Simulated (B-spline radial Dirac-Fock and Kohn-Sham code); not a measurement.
**Form factor and incoherent scattering function of Np⁶⁺**

System: Np⁶⁺ in the configuration [Rn] 5f1.

These are calculated numbers from a B-spline atomic structure program; the model is configuration-average Dirac-Fock orbitals. f₀ is the Fourier transform of the spherical electron density, S the Waller-Hartree incoherent function, and s = sin θ/λ. The electron scattering factor follows from the Mott-Bethe formula f_e = 0.023934 Å⁻¹·(Z − f₀)/s².

```
s (Å⁻¹)      f₀       S  f_e (Å)  tabulated f₀
      0  87.000   0.000        –        87.001
   0.05  86.265   0.711   64.481        86.264
    0.1  84.174   2.602   21.125        84.173
   0.15  81.033   5.141   12.729        81.037
    0.2  77.248   7.872    9.425        77.257
   0.25  73.210  10.581    7.579        73.221
    0.3  69.223  13.206    6.323        69.233
   0.35  65.470  15.706    5.379        65.479
    0.4  62.025  18.031    4.633        62.033
   0.45  58.888  20.159    4.032        58.893
    0.5  56.020  22.120    3.540        56.019
    0.6  50.914  25.743    2.798        50.892
    0.7  46.439  29.171    2.274        46.406
    0.8  42.484  32.411    1.889        42.463
    0.9  39.002  35.420    1.596        39.006
      1  35.943  38.180    1.366        35.961
    1.1  33.238  40.677    1.182        33.252
    1.2  30.817  42.912    1.034        30.812
    1.4  26.619  46.714    0.811        26.580
    1.6  23.116  49.934    0.653        23.095
    1.8  20.259  52.832    0.537        20.293
      2  18.021  55.508    0.449        18.098
    2.5  14.513  61.388    0.301        14.509
      3  12.449  66.053    0.214        12.310
    3.5  10.679  69.522    0.161        10.584
      4   9.015  72.108    0.126         9.073
      5   6.515  75.779    0.083         6.661
      6   5.215  78.330    0.058         5.106
```

Tabulated f₀: the analytical fit of Waasmaier and Kirfel, Acta Cryst. A51, 416 (1995). These are calculations too.

f₀ starts at the number of electrons, 87, and has fallen to half at s ≈ 0.77 Å⁻¹. The sum of ⟨r²⟩ over the electrons is 40.45 bohr². For an ion f_e diverges as s goes to zero, because of the net charge.
